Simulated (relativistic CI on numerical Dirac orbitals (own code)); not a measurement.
**Inner-shell lines of Ts⁹³⁺**

Method of calculation: Dirac-Coulomb-Breit CI, separate exchange-only KLI orbitals for each configuration, model QED (radiative potential, 1s self-energy scaled to tabulated hydrogen-like ionisation energies up to Z = 110 and extrapolated), unscaled Slater integrals (own radial code, finite nucleus).

Configurations in the expansion (outside the closed core 1s2 2p6 3s2 3p6): 2s2 3d6, 2s 3d6 4p. Levels of other configurations are missing.

The table holds the strongest lines. The upper levels have an inner-shell vacancy. Auger decay, open to those above the ionisation limit, is not computed, and radiative decays to configurations outside the model are missing too. Absolute energies can be off by a few tenths of a per cent, so close lines can change order. LS names give the leading component, which can be well under half, for lower levels too. Brackets number the levels in order of energy.

```tsv
λ (Å)	Upper	Lower	A (s⁻¹)	gA (s⁻¹)
0.285352	2s 3d6 4p 3G°_5 [35]	2s2 3d6 3F_4 [1]	1.41e+15	1.55e+16
0.285309	2s 3d6 4p 3D°_3 [37]	2s2 3d6 3P_2 [2]	1.42e+15	9.91e+15
0.285256	2s 3d6 4p 3H°_6 [49]	2s2 3d6 3G_5 [7]	9.11e+14	1.18e+16
0.285254	2s 3d6 4p 3I°_7 [48]	2s2 3d6 3H_6 [6]	1.42e+15	2.12e+16
0.28523	2s 3d6 4p 5F°_5 [46]	2s2 3d6 5D_4 [4]	1.26e+15	1.39e+16
0.285208	2s 3d6 4p 3G°_4 [75]	2s2 3d6 3F_3 [13]	8.36e+14	7.52e+15
0.285207	2s 3d6 4p 3G°_5 [73]	2s2 3d6 1G_4 [12]	1.40e+15	1.54e+16
0.285205	2s 3d6 4p 5F°_5 [52]	2s2 3d6 3G_5 [7]	6.84e+14	7.53e+15
0.285191	2s 3d6 4p 5D°_4 [50]	2s2 3d6 5D_3 [5]	1.01e+15	9.06e+15
0.285189	2s 3d6 4p 3F°_4 [61]	2s2 3d6 3D_3 [10]	1.27e+15	1.14e+16
0.285188	2s 3d6 4p 3H°_6 [51]	2s2 3d6 3H_6 [6]	5.96e+14	7.75e+15
0.285172	2s 3d6 4p 3G°_3 [62]	2s2 3d6 3F_2 [9]	1.03e+15	7.20e+15
0.28516	2s 3d6 4p 3D°_3 [39]	2s2 3d6 3F_4 [1]	1.41e+15	9.90e+15
0.285117	2s 3d6 4p 3I°_7 [96]	2s2 3d6 1I_6 [20]	1.42e+15	2.13e+16
0.285112	2s 3d6 4p 3H°_6 [95]	2s2 3d6 3H_5 [19]	1.24e+15	1.61e+16
0.285097	2s 3d6 4p 5F°_5 [93]	2s2 3d6 3H_4 [17]	1.18e+15	1.30e+16
0.285081	2s 3d6 4p 3H°_5 [106]	2s2 3d6 1G_4 [23]	1.20e+15	1.32e+16
0.285078	2s 3d6 4p 3G°_5 [130]	2s2 3d6 3F_4 [27]	1.41e+15	1.56e+16
0.285067	2s 3d6 4p 7F°_3 [92]	2s2 3d6 5D_2 [16]	1.11e+15	7.77e+15
0.285059	2s 3d6 4p 5D°_4 [99]	2s2 3d6 5D_3 [21]	9.22e+14	8.30e+15
0.285049	2s 3d6 4p 5G°_5 [98]	2s2 3d6 3H_5 [19]	6.48e+14	7.13e+15
0.285042	2s 3d6 4p 3H°_6 [102]	2s2 3d6 1I_6 [20]	7.54e+14	9.81e+15
0.285033	2s 3d6 4p 3F°_3 [137]	2s2 3d6 1D_2 [28]	1.42e+15	9.91e+15
0.285031	2s 3d6 4p 3G°_3 [129]	2s2 3d6 3F_2 [26]	1.40e+15	9.83e+15
0.285016	2s 3d6 4p 3K°_6 [64]	2s2 3d6 3H_6 [6]	6.56e+14	8.53e+15
0.284996	2s 3d6 4p 3F°_4 [67]	2s2 3d6 3G_5 [7]	1.19e+15	1.07e+16
0.284965	2s 3d6 4p 3G°_5 [68]	2s2 3d6 3H_6 [6]	7.45e+14	8.20e+15
0.284942	2s 3d6 4p 3G°_5 [163]	2s2 3d6 1G_4 [31]	1.42e+15	1.56e+16
0.284903	2s 3d6 4p 3K°_6 [112]	2s2 3d6 1I_6 [20]	6.37e+14	8.28e+15
0.284893	2s 3d6 4p 3D°_3 [135]	2s2 3d6 3F_4 [27]	1.42e+15	9.95e+15
0.284889	2s 3d6 4p 3G°_3 [126]	2s2 3d6 1G_4 [23]	1.25e+15	8.76e+15
0.284861	2s 3d6 4p 3G°_4 [118]	2s2 3d6 3H_5 [19]	7.97e+14	7.17e+15
0.284845	2s 3d6 4p 1H°_5 [121]	2s2 3d6 1I_6 [20]	1.12e+15	1.24e+16
0.276262	2s 3d6 4p 3I°_7 [207]	2s2 3d6 3H_6 [6]	5.12e+14	7.67e+15
0.276153	2s 3d6 4p 3I°_7 [304]	2s2 3d6 1I_6 [20]	5.02e+14	7.53e+15
```

Timing: the calculation behind this needed 0.49 s (wall time) on one thread (processor not recorded).
